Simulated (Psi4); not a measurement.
C4H12Al2Br2, singlet, geometry from GFN2-xTB (such geometries of metal compounds can be far from the true shape); M06-2X/STO-3G run with Psi4 1.11.

Psi4 was given this input:
```
memory 2 GB

molecule mol {
0 1
  Al    1.738227   -0.031193   -0.009162
  Al   -1.739287    0.031253    0.015821
  Br    0.031813    1.793025   -0.004860
  C     2.378609   -0.040054    1.866934
  H     2.966159   -0.933929    2.106024
  H     1.563816   -0.006614    2.604895
  H     3.025311    0.815650    2.092495
  C     2.372051   -0.047350   -1.887159
  H     2.957178   -0.943540   -2.123766
  H     3.019131    0.806091   -2.119689
  H     1.554293   -0.016584   -2.621917
  Br   -0.032151   -1.792889   -0.005045
  C    -2.350495    0.036280    1.901714
  H    -2.973214   -0.833216    2.141937
  H    -2.954423    0.917417    2.146776
  H    -1.522839    0.025192    2.625985
  C    -2.398007    0.050558   -1.853635
  H    -3.060462   -0.793603   -2.076221
  H    -1.589814    0.006023   -2.598272
  H    -2.972507    0.954964   -2.085260
}

set basis sto-3g
set reference rks
set ints_tolerance 1e-8

energy('m06-2x')
print_variables()
```

Output, abridged:

```
   => Loading Basis Set <=

    Name: STO-3G
    Role: ORBITAL
    Keyword: BASIS

         ---------------------------------------------------------
                                   SCF
               by Justin Turney, Rob Parrish, Andy Simmonett
                          and Daniel G. A. Smith
                              RKS Reference
         ---------------------------------------------------------

  ==> Geometry <==

    Molecular point group: c1
    Full point group: C1

    Geometry (in Angstrom), charge = 0, multiplicity = 1:

       Center              X                  Y                   Z               Mass
    ------------   -----------------  -----------------  -----------------  -----------------
         AL           1.738288240880    -0.031205482712    -0.008521847349    26.981538530000
         AL          -1.739225759120     0.031240517288     0.016461152651    26.981538530000
         BR           0.031874240880     1.793012517288    -0.004219847349    78.918337600000
         C            2.378670240880    -0.040066482712     1.867574152651    12.000000000000
         H            2.966220240880    -0.933941482712     2.106664152651     1.007825032230
         H            1.563877240880    -0.006626482712     2.605535152651     1.007825032230
         H            3.025372240880     0.815637517288     2.093135152651     1.007825032230
         C            2.372112240880    -0.047362482712    -1.886518847349    12.000000000000
         H            2.957239240880    -0.943552482712    -2.123125847349     1.007825032230
         H            3.019192240880     0.806078517288    -2.119048847349     1.007825032230
         H            1.554354240880    -0.016596482712    -2.621276847349     1.007825032230
         BR          -0.032089759120    -1.792901482712    -0.004404847349    78.918337600000
         C           -2.350433759120     0.036267517288     1.902354152651    12.000000000000
         H           -2.973152759120    -0.833228482712     2.142577152651     1.007825032230
         H           -2.954361759120     0.917404517288     2.147416152651     1.007825032230
         H           -1.522777759120     0.025179517288     2.626625152651     1.007825032230
         C           -2.397945759120     0.050545517288    -1.852994847349    12.000000000000
         H           -3.060400759120    -0.793615482712    -2.075580847349     1.007825032230
         H           -1.589752759120     0.006010517288    -2.597631847349     1.007825032230
         H           -2.972445759120     0.954951517288    -2.084619847349     1.007825032230

  Running in c1 symmetry.

  Rotational constants: A =      0.02259  B =      0.02252  C =      0.01637 [cm^-1]
  Rotational constants: A =    677.10512  B =    675.05241  C =    490.79777 [MHz]
  Nuclear repulsion = 1217.792285157879633

  Charge       = 0
  Multiplicity = 1
  Electrons    = 132
  Nalpha       = 66
  Nbeta        = 66

  ==> Algorithm <==

  SCF Algorithm Type is DF.
  DIIS enabled.
  MOM disabled.
  Fractional occupation disabled.
  Guess Type is SAD.
  Energy threshold   = 1.00e-06
  Density threshold  = 1.00e-06
  Integral threshold = 1.00e-08

  ==> Primary Basis <==

  Basis Set: STO-3G
    Blend: STO-3G
    Number of shells: 50
    Number of basis functions: 86
    Number of Cartesian functions: 88
    Spherical Harmonics?: true
    Max angular momentum: 2

  ==> DFT Potential <==

   => LibXC <=

    Version 7.1.2
    S. Lehtola, C. Steigemann, M. J. T. Oliveira, and M. A. L. Marques,  SoftwareX 7, 1–5 (2018) (10.1016/j.softx.2017.11.002)

   => Composite Functional: M06-2X <=

    Hybrid M06-2X Meta-GGA XC Functional  (10.1007/s00214-007-0310-x)
    Y. Zhao and D. G. Truhlar,  Theor. Chem. Acc., 120, 215, 2008

    Deriv               =              1
    GGA                 =           TRUE
    Meta                =           TRUE

    Exchange Hybrid     =           TRUE
    MP2 Hybrid          =          FALSE

   => Exchange Functionals <=
[...]
    Max Functions          =             71
    Weights Tolerance      =       1.00E-15

   => Loading Basis Set <=

    Name: (STO-3G AUX)
    Role: JKFIT
    Keyword: DF_BASIS_SCF

  ==> Integral Setup <==

  SCF_SUBTYPE=INCORE selected. In-core MEM_DF algorithm will be used.
  Using in-core AOs.

  ==> MemDFJK: Density-Fitted J/K Matrices <==

    J tasked:                   Yes
    K tasked:                   Yes
    wK tasked:                   No
    Algorithm:                 Core
    Schwarz Cutoff:           1E-08
    Mask sparsity (%):      16.0898
    Fitting Condition:        1E-10

   => Auxiliary Basis Set <=

  Basis Set: (STO-3G AUX)
    Blend: DEF2-UNIVERSAL-JKFIT
    Number of shells: 368
    Number of basis functions: 1304
    Number of Cartesian functions: 1648
    Spherical Harmonics?: true
    Max angular momentum: 5

  Minimum eigenvalue in the overlap matrix is 2.3238248619E-01.
  Reciprocal condition number of the overlap matrix is 1.0171612475E-01.
    Using symmetric orthogonalization.

  ==> Pre-Iterations <==

  SCF Guess: Superposition of Atomic Densities via on-the-fly atomic UHF (no occupation information).

   -------------------------
    Irrep   Nso     Nmo
   -------------------------
     A         86      86
   -------------------------
    Total      86      86
   -------------------------

  ==> Iterations <==

                           Total Energy        Delta E     RMS |[F,P]|

   @DF-RKS iter SAD: -5721.84060153719474   -5.72184e+03   0.00000e+00
   @DF-RKS iter   1: -5729.01048266341422   -7.16988e+00   4.44444e-03 DIIS/ADIIS
   @DF-RKS iter   2: -5729.12654843079144   -1.16066e-01   2.40463e-03 DIIS/ADIIS
   @DF-RKS iter   3: -5729.15948278969518   -3.29344e-02   2.31954e-04 DIIS/ADIIS
   @DF-RKS iter   4: -5729.15973602905251   -2.53239e-04   6.84412e-05 DIIS
   @DF-RKS iter   5: -5729.15976003823653   -2.40092e-05   3.40528e-06 DIIS
   @DF-RKS iter   6: -5729.15976015845990   -1.20223e-07   3.97154e-07 DIIS
  Energy and wave function converged.

  ==> Post-Iterations <==

   Electrons on quadrature grid:
      Ntotal   =  132.0000030554 ; deviation = 3.055e-06

    Orbital Energies [Eh]
    ---------------------

    Doubly Occupied:

[...]
    Virtual:

[...]
    Final Occupation by Irrep:
              A
    DOCC [    66 ]
    NA   [    66 ]
    NB   [    66 ]

  @DF-RKS Final Energy: -5729.15976015845990

   => Energetics <=

    Nuclear Repulsion Energy =           1217.7922851578796326
    One-Electron Energy =              -10437.8070291935837304
    Two-Electron Energy =                3607.4945830924943948
    DFT Exchange-Correlation Energy =    -116.6395992152505698
    Empirical Dispersion Energy =           0.0000000000000000
    VV10 Nonlocal Energy =                  0.0000000000000000
    Total Energy =                      -5729.1597601584589938

Computation Completed

Properties will be evaluated at   0.000000,   0.000000,   0.000000 [a0]

Properties computed using the SCF density matrix

 Multipole Moments:

 ------------------------------------------------------------------------------------
     Multipole            Electronic (a.u.)      Nuclear  (a.u.)        Total (a.u.)
 ------------------------------------------------------------------------------------

 L = 1.  Multiply by 2.5417464519 to convert [e a0] to [Debye]
 Dipole X            :         -0.0189287            0.0152138           -0.0037149
 Dipole Y            :          0.0033720           -0.0031232            0.0002488
 Dipole Z            :         -0.1558925            0.1596878            0.0037954
 Magnitude           :                                                    0.0053167

 ------------------------------------------------------------------------------------

  Variable Map:
  ----------------------------------------------------------------------------
[...]
  Array Variable Map:
  ----------------------------------------------------------------------------
[...]
[...]
```
